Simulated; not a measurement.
Basis sets compared for NiCp(allyl) (C₈H₁₀Ni). Total charge 0; singlet. Geometry PBE0-D4/def2-SVP. The program on 4 threads of Arm Neoverse N1 on a shared host; times are rough, and most runs start from earlier orbitals.

```
atom    x (Å)    y (Å)    z (Å)
 Ni1  -0.1484   0.0591  -0.1091
  C2   1.8449   0.4771   0.2686
  C3   1.7428  -0.9531   0.1464
  C4   0.8545  -1.4055   1.1327
  C5   0.3933  -0.2574   1.8643
  C6   1.0765   0.8950   1.3869
  H7   2.4637   1.1190  -0.3573
  H8   2.2467  -1.5617  -0.6030
  H9   0.5330  -2.4329   1.2964
 H10  -0.3104  -0.2821   2.6955
 H11   0.9745   1.9116   1.7620
 C12  -2.1226   0.0984  -0.1782
 C13  -1.5280  -0.1605  -1.4358
 C14  -0.5869   0.7932  -1.8907
 H15  -2.4089   1.1220   0.0919
 H16  -2.7034  -0.6880   0.3128
 H17  -1.5945  -1.1523  -1.8978
 H18  -0.7717   1.8627  -1.7339
 H19   0.0449   0.5553  -2.7516
```

Binding counts from free atoms (Ni triplet, C triplet, H doublet) in the same basis, without a counterpoise term.

```
                         level  functions  energy (Eh)  HOMO (eV)  LUMO (eV)  binding per atom (eV)  wall time
               PBE-D4/def2-SVP        193   -1818.1630      -4.05      -1.99                   4.84        6 s
PBE-D4/def2-TZVP (with forces)        353   -1818.7090      -4.21      -2.13                   4.74       15 s
           r2SCAN-D4/def2-TZVP        353   -1819.1422      -4.33      -1.97                   4.62       24 s
              PBE0-D4/def2-SVP        193   -1818.1708      -5.46      -0.79                   4.69      9.5 s
             PBE0-D4/def2-TZVP        353   -1818.7056      -5.53      -0.92                   4.60       23 s
```

Task: Estimate the rows for PBE-D4/def2-TZVPD, r2SCAN-D4/def2-TZVPD, PBE0-D4/def2-TZVPD.

Result: 
| level | functions | energy (Eh) | HOMO (eV) | LUMO (eV) | binding per atom (eV) | wall time |
| --- | --- | --- | --- | --- | --- | --- |
| PBE-D4/def2-TZVPD | 434 | -1818.7112 | -4.24 | -2.16 | 4.74 | 20 s |
| r2SCAN-D4/def2-TZVPD | 434 | -1819.1437 | -4.35 | -1.99 | 4.62 | 39 s |
| PBE0-D4/def2-TZVPD | 434 | -1818.7072 | -5.55 | -0.96 | 4.60 | 36 s |
